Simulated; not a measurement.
Ionisation of neutral californium, [Rn] 5f10 7s2, to [Rn] 5f10 7s1 as the strength of local exchange is varied. Method: Dirac Kohn-Sham, Slater X-alpha exchange (alpha = 2/3 is LDA exchange), no correlation, spin-unpolarised, spherical densities, point nucleus; open shells are shared between the two j in proportion to 2j + 1; computed with a radial shooting solver on a logarithmic mesh with Libxc functionals.

alpha  E(Cf) (hartree)  exchange (hartree)  IE (eV)  -e of the level emptied (eV)  <r> of it (bohr)
0.554      -32995.8352           -424.9392    5.431                 2.858 (7s1/2)             4.113
0.61       -33038.8194           -468.5482    5.695                 3.088 (7s1/2)             4.053
0.667      -33082.6328           -513.0572    5.976                 3.338 (7s1/2)             3.991
0.936      -33290.2365           -724.7575    7.420                 4.663 (7s1/2)             3.715
0.968      -33315.0242           -750.1220    7.603                 4.835 (7s1/2)             3.685

NIST Atomic Spectra Database: 6.282 eV (measured). The Delta-SCF value meets it near alpha = 0.72. Spin polarisation and multiplet splitting are left out, so open shells lie too high by an amount that depends on their filling. Sharing an open shell by 2j + 1 raises it above the true ground level by a part of the spin-orbit splitting, which enters the differences from NIST.

Beside tabulated values, note that spin-unpolarised runs miss the spin-polarisation part of the exchange energy of open shells.

Run times: 10 timed runs behind this took 0.16 to 0.49 s of wall time each (median 0.17 s), on one thread (processor not recorded).
